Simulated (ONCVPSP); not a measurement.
Scattering properties, ONCV potential for lanthanum

| Quantity | Value |
| --- | --- |
| Element | La (Z = 57) |
| Generator | ONCVPSP 4.0.1 |
| Type | optimised norm-conserving Vanderbilt (ONCV) |
| Functional | PBE |
| Relativity | scalar-relativistic |
| Frozen core | [Kr] 4d10 5s2 |
| Valence charge | 9 |
| Reference configuration | 5p6 5d1 6s2 |
| Partial waves | 6s: rc 3.05 bohr, ncon 3, nbas 6, qcut 2.1 1/bohr, 1 projector; 5p: rc 2.35 bohr, ncon 3, nbas 6, qcut 6.9 1/bohr, 3 projectors, debl 1.3 Ha; 5d: rc 3.95 bohr, ncon 4, nbas 8, qcut 4.7 1/bohr, 3 projectors, debl 2.2 Ha; f scattering state at 0.07 Ha: rc 3.65 bohr, ncon 4, nbas 8, qcut 3.4 1/bohr, 2 projectors, debl 0.8 Ha |
| Local potential | polynomial inside 2.05 bohr (lpopt 5, dvloc0 2 Ha) |
| Core correction | none |

In the f channel the program set the typed energies aside and used -0.160, 0.640 Ha.

The phase is arctan(r·R′/R) of the radial function R(r), unwrapped; energies in Ha, scanned from -2 to 5 Ha. A pole is an energy at which the radial function vanishes at the test radius. The pseudo phase is shifted by a multiple of π to meet the all-electron one at the reference energy, and phase errors are pseudo minus all-electron; the curves can meet again beyond the range given. Levels narrower than the energy grid can be missing from the lists of poles.

For each channel, where are the poles, and over which energies does the pseudopotential scatter like the atom?

```csv
channel,radius (bohr),reference energy (Ha),"poles, all-electron","poles, pseudo",unbroken range about the reference energy with phases within 0.05 rad,phase error 1 Ha above the reference energy (rad)
s,3.09,-0.14,"-1.39, 1.30","-1.10, 0.74, 2.71",-1.1 to 0.2,-0.176
p,2.39,-0.82,"-0.32, 4.50","-0.32, 4.49",the whole range,+0.000
d,4.02,-0.11,"0.01, 1.38, 3.58","0.01, 1.38, 3.58",below 4.8,+0.003
f,3.70,-0.16,"-0.15, 1.04, 2.86","-0.15, 1.06, 5.00",below 1.3,+0.003
```

Note: ghosts flagged at negative energy: s at -30.2 eV; no localised positive-energy state flagged. A true bound ghost makes a file unfit for plane-wave use.

Phases in the s channel:

| E (Ha) | all-electron | pseudo |
| --- | --- | --- |
| -1.98 | 1.319 | 1.350 |
| -1.80 | 1.278 | 1.334 |
| -1.62 | 1.163 | 1.313 |
| -1.44 | -1.307 | 1.283 |
| -1.26 | -1.742 | 1.225 |
| -1.08 | -1.825 | -1.731 |
| -0.90 | -1.893 | -1.914 |
| -0.72 | -1.976 | -2.002 |
| -0.54 | -2.103 | -2.127 |
| -0.36 | -2.339 | -2.355 |
| -0.18 | -2.846 | -2.848 |
| 0.00 | -3.634 | -3.651 |
| 0.18 | -4.139 | -4.186 |
| 0.36 | -4.373 | -4.440 |
| 0.54 | -4.497 | -4.587 |
| 0.72 | -4.575 | -4.700 |
| 0.90 | -4.629 | -4.824 |
| 1.08 | -4.671 | -5.053 |
| 1.26 | -4.705 | -6.018 |
| 1.44 | -4.737 | -7.300 |
| 1.62 | -4.768 | -7.572 |
| 1.80 | -4.801 | -7.676 |
| 1.98 | -4.840 | -7.734 |
| 2.16 | -4.890 | -7.774 |
| 2.34 | -4.964 | -7.804 |
| 2.52 | -5.093 | -7.830 |
| 2.70 | -5.390 | -7.853 |
| 2.88 | -6.233 | -7.876 |
| 3.06 | -7.135 | -7.899 |
| 3.24 | -7.457 | -7.926 |
| 3.42 | -7.592 | -7.958 |
| 3.60 | -7.665 | -8.003 |
| 3.78 | -7.712 | -8.074 |
| 3.96 | -7.745 | -8.213 |
| 4.14 | -7.770 | -8.623 |
| 4.32 | -7.790 | -9.910 |
| 4.50 | -7.807 | -10.551 |
| 4.68 | -7.822 | -10.736 |
| 4.86 | -7.835 | -10.819 |

Timing: the ONCVPSP run behind this needed 5.1 s of wall time on one thread (processor not recorded).
